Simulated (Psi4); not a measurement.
C₂H₂O₄, charge -1, doublet, at a GFN2-xTB geometry (a state made from the parent by changing its charge; the spin is typed, not shown lowest) (a gas-phase anion, which may not be bound at this level), atoms displaced at random by about 0.03 Å a coordinate; Psi4 with B3LYP/6-31G, gradient.

Input for Psi4:
```
memory 2 GB

molecule mol {
-1 2
  O    -1.019638    0.917747   -1.162277
  C    -0.650590    0.200195   -0.015360
  O    -1.556016    0.186337    0.881789
  C     0.658977   -0.251147   -0.013737
  O     1.041778   -0.874993    1.198119
  O     1.555985   -0.141865   -0.919324
  H    -1.906651    1.165864   -1.104255
  H     1.935062   -1.104659    1.067355
symmetry c1
no_reorient
no_com
}

set basis 6-31g
set reference uks

gradient('b3lyp')
print_variables()
```

Q: Predict the main parts of the log of this Psi4 run.

A: 
```
gradient() will perform analytic gradient computation.

   => Loading Basis Set <=

    Name: 6-31G
    Role: ORBITAL
    Keyword: BASIS

         ---------------------------------------------------------
                                   SCF
               by Justin Turney, Rob Parrish, Andy Simmonett
                          and Daniel G. A. Smith
                              UKS Reference
         ---------------------------------------------------------

  ==> Geometry <==

    Molecular point group: c1
    Full point group: C1

    Geometry (in Angstrom), charge = -1, multiplicity = 2:

       Center              X                  Y                   Z               Mass
    ------------   -----------------  -----------------  -----------------  -----------------
         O           -1.019638000000     0.917747000000    -1.162277000000    15.994914619570
         C           -0.650590000000     0.200195000000    -0.015360000000    12.000000000000
         O           -1.556016000000     0.186337000000     0.881789000000    15.994914619570
         C            0.658977000000    -0.251147000000    -0.013737000000    12.000000000000
         O            1.041778000000    -0.874993000000     1.198119000000    15.994914619570
         O            1.555985000000    -0.141865000000    -0.919324000000    15.994914619570
         H           -1.906651000000     1.165864000000    -1.104255000000     1.007825032230
         H            1.935062000000    -1.104659000000     1.067355000000     1.007825032230

  Running in c1 symmetry.

  Rotational constants: A =      0.20063  B =      0.11349  C =      0.07252 [cm^-1]
  Rotational constants: A =   6014.61290  B =   3402.43956  C =   2174.12046 [MHz]
  Nuclear repulsion =  227.676542059898338

  Charge       = -1
  Multiplicity = 2
  Electrons    = 47
  Nalpha       = 24
  Nbeta        = 23

  ==> Algorithm <==

  SCF Algorithm Type is DF.
  DIIS enabled.
  MOM disabled.
  Fractional occupation disabled.
  Guess Type is SAD.
  Energy threshold   = 1.00e-08
  Density threshold  = 1.00e-08
  Integral threshold = 1.00e-12

  ==> Primary Basis <==

  Basis Set: 6-31G
    Blend: 6-31G
    Number of shells: 34
    Number of basis functions: 58
    Number of Cartesian functions: 58
    Spherical Harmonics?: false
    Max angular momentum: 1

  ==> DFT Potential <==

   => LibXC <=

    Version 7.1.2
    S. Lehtola, C. Steigemann, M. J. T. Oliveira, and M. A. L. Marques,  SoftwareX 7, 1–5 (2018) (10.1016/j.softx.2017.11.002)

   => Composite Functional: B3LYP <=

    B3LYP Hyb-GGA Exchange-Correlation Functional

    P. J. Stephens, F. J. Devlin, C. F. Chabalowski, and M. J. Frisch,  J. Phys. Chem. 98, 11623 (1994) (10.1021/j100096a001)

    Deriv               =              1
    GGA                 =           TRUE
    Meta                =          FALSE

    Exchange Hybrid     =           TRUE
    MP2 Hybrid          =          FALSE

   => Exchange Functionals <=

    0.0800   Slater exchange
    0.7200         Becke 88

   => Exact (HF) Exchange <=

    0.2000               HF

   => Correlation Functionals <=

    0.1900   Vosko, Wilk & Nusair (VWN5_RPA)
    0.8100   Lee, Yang & Parr

   => LibXC Density Thresholds  <==

    XC_HYB_GGA_XC_B3LYP:  1.00E-15

   => Molecular Quadrature <=

    Radial Scheme          =       TREUTLER
    Pruning Scheme         =           NONE
    Nuclear Scheme         =       TREUTLER

    Blocking Scheme        =         OCTREE
    BS radius alpha        =              1
    Pruning alpha          =              1
    Radial Points          =             75
    Spherical Points       =            302
    Total Points           =         170187
    Total Blocks           =           1311
    Max Points             =            256
    Max Functions          =             56
    Weights Tolerance      =       1.00E-15

   => Loading Basis Set <=

    Name: (6-31G AUX)
    Role: JKFIT
    Keyword: DF_BASIS_SCF

  ==> Integral Setup <==

[...]
  @DF-UKS Final Energy:  -378.18453875396489
    Total Energy =                       -378.1845387539648868
[...]
         C           -0.650590000000     0.200195000000    -0.015360000000    12.000000000000
         O           -1.556016000000     0.186337000000     0.881789000000    15.994914619570
         C            0.658977000000    -0.251147000000    -0.013737000000    12.000000000000
         O            1.041778000000    -0.874993000000     1.198119000000    15.994914619570
         O            1.555985000000    -0.141865000000    -0.919324000000    15.994914619570
         H           -1.906651000000     1.165864000000    -1.104255000000     1.007825032230
         H            1.935062000000    -1.104659000000     1.067355000000     1.007825032230

  Nuclear repulsion =  227.676542059898338

  ==> Basis Set <==

  Basis Set: 6-31G
    Blend: 6-31G
    Number of shells: 34
    Number of basis functions: 58
    Number of Cartesian functions: 58
    Spherical Harmonics?: false
    Max angular momentum: 1

  ==> DFJKGrad: Density-Fitted SCF Gradients <==

    Gradient:                    1
    J tasked:                  Yes
    K tasked:                  Yes
    wK tasked:                  No
    Integrals threads:           1
    Schwarz Cutoff:          1E-12
    Fitting Condition:       1E-10

   => Auxiliary Basis Set <=

  Basis Set: (6-31G AUX)
    Blend: CC-PVDZ-JKFIT
    Number of shells: 162
    Number of basis functions: 536
    Number of Cartesian functions: 536
    Spherical Harmonics?: false
    Max angular momentum: 3

  ==> DFT Potential <==

   => LibXC <=

    Version 7.1.2
    S. Lehtola, C. Steigemann, M. J. T. Oliveira, and M. A. L. Marques,  SoftwareX 7, 1–5 (2018) (10.1016/j.softx.2017.11.002)

   => Composite Functional: B3LYP <=

    B3LYP Hyb-GGA Exchange-Correlation Functional

    P. J. Stephens, F. J. Devlin, C. F. Chabalowski, and M. J. Frisch,  J. Phys. Chem. 98, 11623 (1994) (10.1021/j100096a001)

    Deriv               =              1
    GGA                 =           TRUE
    Meta                =          FALSE

    Exchange Hybrid     =           TRUE
    MP2 Hybrid          =          FALSE

   => Exchange Functionals <=

    0.0800   Slater exchange
    0.7200         Becke 88

   => Exact (HF) Exchange <=

    0.2000               HF

   => Correlation Functionals <=

    0.1900   Vosko, Wilk & Nusair (VWN5_RPA)
    0.8100   Lee, Yang & Parr

   => LibXC Density Thresholds  <==

    XC_HYB_GGA_XC_B3LYP:  1.00E-15

   => Molecular Quadrature <=

    Radial Scheme          =       TREUTLER
    Pruning Scheme         =           NONE
    Nuclear Scheme         =       TREUTLER

    Blocking Scheme        =         OCTREE
    BS radius alpha        =              1
    Pruning alpha          =              1
    Radial Points          =             75
    Spherical Points       =            302
    Total Points           =         170187
    Total Blocks           =           1311
    Max Points             =            256
    Max Functions          =             56
    Weights Tolerance      =       1.00E-15

  -Total Gradient:
     Atom            X                  Y                   Z
    ------   -----------------  -----------------  -----------------
       1       -0.065449194990     0.006648619004     0.040053943737
       2        0.030946208517    -0.018274762360    -0.004984707066
       3        0.004081972701     0.012672944299    -0.020612399123
       4       -0.017631947785     0.001850894403     0.004180702211
       5        0.045302564688    -0.004397786285    -0.019311624926
       6       -0.003904241746     0.000583245494     0.006500776827
       7        0.055575910325    -0.012048872396    -0.012403434306
       8       -0.048917610382     0.012985364364     0.006633396199

  Variable Map:
  ----------------------------------------------------------------------------
[...]
  Array Variable Map:
  ----------------------------------------------------------------------------
[...]
[...]
```
